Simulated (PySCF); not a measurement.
ClF2GaH3N, neutral, multiplicity 1. Atoms are numbered in the order given.

```xyz
8

Ga     0.1969     0.1916     0.0000
F      0.7692     0.9360     1.4865
F      0.7692     0.9360    -1.4865
Cl    -0.1126    -1.9357     0.0000
N     -1.7073     0.9686     0.0000
H     -2.4187     0.2364     0.0000
H     -1.8332     1.5508    -0.8300
H     -1.8332     1.5508     0.8300
```

The structure is a stationary point at PBE0-D3(BJ)/def2-SVP. The structure was generated by enumeration; whether it is a known compound was not checked.

All values below come from PBE/pcSseg-1 run with PySCF.

GIAO shieldings, no solvent; atoms alike by connectivity are averaged. δ = σ(ref) − σ: ¹⁹F against CFCl3 (σ = 133.6 ppm); ³⁵Cl against HCl (σ = 936.5 ppm); ¹⁵N against NH3 (σ = 267.0 ppm); ¹H against TMS (σ = 31.49 ppm), references at their B3LYP-D3(BJ)/def2-TZVP geometries, non-relativistic (without spin–orbit terms, shifts of atoms bonded to Cl or Br come out too high).

Task: Estimate the chemical shifts. (Estimate from the structure and the level; the computed values follow.)

Result: 
```json
[
 {"nucleus": "¹⁹F", "atoms": "F2, F3", "count": "2", "δ (ppm)": "-199.4"},
 {"nucleus": "³⁵Cl", "atoms": "Cl4", "count": "1", "δ (ppm)": "-29.5"},
 {"nucleus": "¹⁵N", "atoms": "N5", "count": "1", "δ (ppm)": "45.8"},
 {"nucleus": "¹H", "atoms": "H6, H7, H8", "count": "3", "δ (ppm)": "2.32"}
]
```
